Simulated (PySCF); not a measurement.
In(F)(Me)(OMe) (C2H6FInO), SMILES C[O][In]([CH3])[F].

The structure is a stationary point at PBE-D3(BJ)/def2-SVP. The structure was generated by enumeration; whether it is a known compound was not checked. The def2 effective core potentials stand for the cores of In; spin–orbit coupling is left out. The values are those of a single conformer.

Two levels are set side by side: PBE/def2-TZVP (PySCF) and ωB97X/def2-TZVP (PySCF). Same geometry, gas phase. Differences are taken from unrounded values.

```csv
quantity,PBE
orbital gap (eV),3.59
highest occupied level (eV),-6.05
lowest empty level (eV),-2.45
dipole moment (D),4.44
mean polarisability (bohr³),68.1
```

Q: These are the PBE values. What does ωB97X give? (An estimate is asked for; the answer gives what the named calculation found.)

A: 
```csv
quantity,ωB97X,PBE minus ωB97X
orbital gap (eV),10.44,-6.84
highest occupied level (eV),-10.01,3.97
lowest empty level (eV),0.42,-2.87
dipole moment (D),4.69,-0.26
mean polarisability (bohr³),62.5,5.6
```

Without exact exchange PBE keeps part of each electron's self-repulsion, which lifts occupied levels and narrows the gap. PBE's more diffuse valence density responds more strongly to a field. Differences between two approximate levels are no errors against the true value.

Rough cost on one machine, each run with all the roots and properties that it gave: ωB97X against PBE within a factor of 2.
